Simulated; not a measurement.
Relaxation of HfF3 (intended: SMILES [F][Hf]([F])[F]; positions of Hf1 and F2 exchanged). Method: PBE0/def2-TZVP with def2 ECPs, unrestricted as run.

Input:
```yaml
crystal:
  periodic: [false, false, false]
  atoms:
    - { symbol: Hf, position_ang: [1.754, -0.288, -0.164] }
    - { symbol: F, position_ang: [0.0278, 0.2096, 0.0753] }
    - { symbol: F, position_ang: [-0.8417, -0.4956, 1.501] }
    - { symbol: F, position_ang: [-0.94, 0.5739, -1.4124] }
basis:
  gaussian: { orbitals: def2-TZVP }
hamiltonian:
  xc: pbe0
magnetization:
  spin_polarized: true
  initial_magnetization: 1
relax:
  f_tol: 0.004
  max_steps: 150
  escape_saddle: false
```

Output:

```
[...]
mean field: 0.56 GiB planned
mean field evaluation 320: about -9449.2079 eV, gradient 2.3e0 eV
mean field -9449.54339558 eV, -347.2643146571 hartree, gradient 2.6e-5 eV, S^2 0.767310; 1 other end points of the search recorded, 0 dependent functions left out
the calculation of the forces begins
reference -9449.54342394 eV, -347.2643156991 hartree; 20, 19 occupied and 113, 114 virtual orbitals, 861 factors
relax step   5: F+E_penalty+E_count = -9449.54339558 eV  Δ(F+E_penalty+E_count) = -1.725e0 eV  max|allowed force component| = 6.653e0 eV/Å  Δτ_max = 0.1937 Å  (102 SCF iters, accepted)
these checks for a lower state are left out or cut short: starts, cluster_reference, orbital_swaps, neighbouring_geometries, increment
integrals: 0.05 GiB planned
861 factors; their error is unknown
mean field: 0.56 GiB planned
mean field -9451.77310423 eV, -347.3462549384 hartree, gradient 1.1e-5 eV, S^2 0.752607; 0 other end points of the search recorded, 0 dependent functions left out
the calculation of the forces begins
reference -9451.77313596 eV, -347.3462561045 hartree; 20, 19 occupied and 113, 114 virtual orbitals, 861 factors
relax step   6: F+E_penalty+E_count = -9451.77310423 eV  Δ(F+E_penalty+E_count) = -2.230e0 eV  max|allowed force component| = 6.949e0 eV/Å  Δτ_max = 0.1945 Å  (57 SCF iters, accepted)
these checks for a lower state are left out or cut short: starts, cluster_reference, orbital_swaps, neighbouring_geometries, increment
integrals: 0.05 GiB planned
861 factors; their error is unknown
mean field: 0.56 GiB planned
mean field evaluation 352: about -9454.1900 eV, gradient 1.0e-5 eV
mean field -9454.19003938 eV, -347.4350756669 hartree, gradient 9.9e-6 eV, S^2 0.751827; 0 other end points of the search recorded, 0 dependent functions left out
the calculation of the forces begins
reference -9454.19007634 eV, -347.4350770252 hartree; 20, 19 occupied and 113, 114 virtual orbitals, 861 factors
relax step   7: F+E_penalty+E_count = -9454.19003938 eV  Δ(F+E_penalty+E_count) = -2.417e0 eV  max|allowed force component| = 6.234e0 eV/Å  Δτ_max = 0.1948 Å  (52 SCF iters, accepted)
these checks for a lower state are left out or cut short: starts, cluster_reference, orbital_swaps, neighbouring_geometries, increment
integrals: 0.05 GiB planned
861 factors; their error is unknown
mean field: 0.57 GiB planned
mean field -9456.51497949 eV, -347.5205156402 hartree, gradient 8.8e-6 eV, S^2 0.751354; 0 other end points of the search recorded, 0 dependent functions left out
the calculation of the forces begins
reference -9456.51502399 eV, -347.5205172756 hartree; 20, 19 occupied and 113, 114 virtual orbitals, 861 factors
relax step   8: F+E_penalty+E_count = -9456.51497949 eV  Δ(F+E_penalty+E_count) = -2.325e0 eV  max|allowed force component| = 3.614e0 eV/Å  Δτ_max = 0.1916 Å  (49 SCF iters, accepted)
these checks for a lower state are left out or cut short: starts, cluster_reference, orbital_swaps, neighbouring_geometries, increment
integrals: 0.05 GiB planned
861 factors; their error is unknown
mean field: 0.57 GiB planned
mean field -9457.64149362 eV, -347.5619142709 hartree, gradient 1.5e-5 eV, S^2 0.751178; 0 other end points of the search recorded, 0 dependent functions left out
the calculation of the forces begins
reference -9457.64154246 eV, -347.5619160658 hartree; 20, 19 occupied and 113, 114 virtual orbitals, 861 factors
relax step   9: F+E_penalty+E_count = -9457.64149362 eV  Δ(F+E_penalty+E_count) = -1.127e0 eV  max|allowed force component| = 2.166e0 eV/Å  Δτ_max = 0.1925 Å  (45 SCF iters, accepted)
these checks for a lower state are left out or cut short: starts, cluster_reference, orbital_swaps, neighbouring_geometries, increment
integrals: 0.05 GiB planned
861 factors; their error is unknown
mean field: 0.56 GiB planned
mean field -9458.32248416 eV, -347.5869402118 hartree, gradient 2.7e-5 eV, S^2 0.751244; 0 other end points of the search recorded, 0 dependent functions left out
the calculation of the forces begins
reference -9458.32253294 eV, -347.5869420041 hartree; 20, 19 occupied and 113, 114 virtual orbitals, 861 factors
relax step  10: F+E_penalty+E_count = -9458.32248416 eV  Δ(F+E_penalty+E_count) = -6.810e-1 eV  max|allowed force component| = 1.407e0 eV/Å  Δτ_max = 0.1955 Å  (47 SCF iters, accepted)
these checks for a lower state are left out or cut short: starts, cluster_reference, orbital_swaps, neighbouring_geometries, increment
integrals: 0.04 GiB planned
861 factors; their error is unknown
mean field: 0.56 GiB planned
mean field evaluation 384: about -9458.6778 eV, gradient 2.3e-3 eV
mean field -9458.72444515 eV, -347.6017120056 hartree, gradient 1.8e-5 eV, S^2 0.751305; 0 other end points of the search recorded, 0 dependent functions left out
the calculation of the forces begins
reference -9458.72449518 eV, -347.6017138443 hartree; 20, 19 occupied and 113, 114 virtual orbitals, 861 factors
relax step  11: F+E_penalty+E_count = -9458.72444515 eV  Δ(F+E_penalty+E_count) = -4.020e-1 eV  max|allowed force component| = 6.594e-1 eV/Å  Δτ_max = 0.1978 Å  (44 SCF iters, accepted)
these checks for a lower state are left out or cut short: starts, cluster_reference, orbital_swaps, neighbouring_geometries, increment
integrals: 0.05 GiB planned
861 factors; their error is unknown
mean field: 0.56 GiB planned
mean field -9458.87752910 eV, -347.6073377370 hartree, gradient 1.9e-5 eV, S^2 0.751499; 0 other end points of the search recorded, 0 dependent functions left out
the calculation of the forces begins
reference -9458.87757818 eV, -347.6073395407 hartree; 20, 19 occupied and 113, 114 virtual orbitals, 861 factors
relax step  12: F+E_penalty+E_count = -9458.87752910 eV  Δ(F+E_penalty+E_count) = -1.531e-1 eV  max|allowed force component| = 1.817e-1 eV/Å  Δτ_max = 0.2000 Å  (43 SCF iters, accepted)
these checks for a lower state are left out or cut short: starts, cluster_reference, orbital_swaps, neighbouring_geometries, increment
integrals: 0.05 GiB planned
861 factors; their error is unknown
mean field: 0.56 GiB planned
mean field -9458.89797911 eV, -347.6080892610 hartree, gradient 1.6e-5 eV, S^2 0.751571; 0 other end points of the search recorded, 0 dependent functions left out
the calculation of the forces begins
reference -9458.89802769 eV, -347.6080910462 hartree; 20, 19 occupied and 113, 114 virtual orbitals, 861 factors
relax step  13: F+E_penalty+E_count = -9458.89797911 eV  Δ(F+E_penalty+E_count) = -2.045e-2 eV  max|allowed force component| = 1.986e-2 eV/Å  Δτ_max = 0.1606 Å  (35 SCF iters, accepted)
these checks for a lower state are left out or cut short: starts, cluster_reference, orbital_swaps, neighbouring_geometries, increment
integrals: 0.05 GiB planned
861 factors; their error is unknown
mean field: 0.56 GiB planned
mean field -9458.89813385 eV, -347.6080949475 hartree, gradient 1.6e-5 eV, S^2 0.751573; 0 other end points of the search recorded, 0 dependent functions left out
the calculation of the forces begins
reference -9458.89818247 eV, -347.6080967342 hartree; 20, 19 occupied and 113, 114 virtual orbitals, 861 factors
relax step  14: F+E_penalty+E_count = -9458.89813385 eV  Δ(F+E_penalty+E_count) = -1.547e-4 eV  max|allowed force component| = 1.037e-2 eV/Å  Δτ_max = 0.0144 Å  (32 SCF iters, accepted)
these checks for a lower state are left out or cut short: starts, cluster_reference, orbital_swaps, neighbouring_geometries, increment
integrals: 0.05 GiB planned
861 factors; their error is unknown
mean field: 0.56 GiB planned
mean field evaluation 416: about -9458.8981 eV, gradient 9.9e-2 eV
mean field -9458.89814134 eV, -347.6080952226 hartree, gradient 2.2e-5 eV, S^2 0.751572; 0 other end points of the search recorded, 0 dependent functions left out
the calculation of the forces begins
reference -9458.89818998 eV, -347.6080970104 hartree; 20, 19 occupied and 113, 114 virtual orbitals, 861 factors
relax step  15: F+E_penalty+E_count = -9458.89814134 eV  Δ(F+E_penalty+E_count) = -7.488e-6 eV  max|allowed force component| = 1.110e-4 eV/Å  Δτ_max = 0.0018 Å  (32 SCF iters, accepted)
integrals: 0.05 GiB planned
861 factors; their error is unknown
mean field: 0.56 GiB planned
mean field -9458.89814134 eV, -347.6080952226 hartree, gradient 2.3e-5 eV, S^2 0.751572; 1 other end points of the search recorded, 0 dependent functions left out
the calculation of the forces begins
reference -9458.89818998 eV, -347.6080970104 hartree; 20, 19 occupied and 113, 114 virtual orbitals, 861 factors
Total energy: -9458.89818998 eV, -347.6080970104 hartree
Atom 0 at    -0.000016     0.000020    -0.000009 Å, force    -0.000071    -0.000102    -0.000033 eV/Å
Atom 1 at     0.264170     1.774079     0.631251 Å, force     0.000012    -0.000039    -0.000016 eV/Å
Atom 2 at    -0.074284    -1.446410     1.232038 Å, force     0.000026     0.000100    -0.000061 eV/Å
Atom 3 at    -0.189770    -0.327789    -1.863380 Å, force     0.000033     0.000041     0.000111 eV/Å
Dipole moment:    -0.000023     0.000076     0.000026 e Å
```

Vibrations at the relaxed geometry, end of the output:

```
these checks for a lower state are left out or cut short: stability, starts, cluster_reference, orbital_swaps, neighbouring_geometries, increment
integrals: 0.05 GiB planned
861 factors; their error is unknown
mean field: 0.56 GiB planned
mean field -9458.89806445 eV, -347.6080923970 hartree, gradient 2.0e-6 eV, S^2 0.751574; 0 other end points of the search recorded, 0 dependent functions left out
the calculation of the forces begins
reference -9458.89811299 eV, -347.6080941811 hartree; 20, 19 occupied and 113, 114 virtual orbitals, 861 factors
Total energy: -9458.89819304 eV, -347.6080971227 hartree
Atom 0 at    -0.000016     0.000020    -0.000009 Å, force    -0.000019    -0.000390    -0.000123 eV/Å
Atom 1 at     0.264170     1.774079     0.631251 Å, force     0.000012     0.000170     0.000054 eV/Å
Atom 2 at    -0.074284    -1.446410     1.232038 Å, force    -0.000007     0.000208    -0.000240 eV/Å
Atom 3 at    -0.189770    -0.327789    -1.863380 Å, force     0.000014     0.000012     0.000309 eV/Å
Dipole moment:    -0.000023     0.000077     0.000026 e Å
Vibrations: 61.38 148.41 148.47 646.57 646.64 653.95 cm⁻¹, zero-point energy 0.142918 eV
```

Outcome: the intended bonds are there; minimum. Spin–orbit coupling is left out, which matters for heavy atoms. The multiplicity was held at 2; other spin states were not compared, and one may lie lower. <S²> = 0.75. Bonds are judged by distance (1.2 times the sum of covalent radii, 1.32 for bridging hydrogen, 1.5 where pieces are held stiffly; atoms across a flat four-ring of two O, N, S or halogen bridges, and doubly bridged s-block atoms, are not joined).
